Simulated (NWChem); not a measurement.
```tsv
	SMILES	formula	geometry optimised at
A	[S]=[Nb]([OH])([Cl])[Cl]	NbHSOCl2	PBE-D3(BJ)/def2-SVP
B	F[SiH](Cl)Br	SiHBrClF	PBE0/def2-SVP
C	[F][Zn][I]	ZnIF	PBE0/def2-SVP
D	FB(F)Cl	BClF2	B3LYP/6-31G* (spherical d)
```

Task: Rank by lowest singlet excitation energy, lowest first, as NWChem gives it at Hartree-Fock/def2-SVP, TDHF; def2 core potentials past Kr. Flexible species stand in one conformer each, which need not be the lowest.

Result: A (3.77 eV), C (6.17 eV), B (8.83 eV), D (9.98 eV)
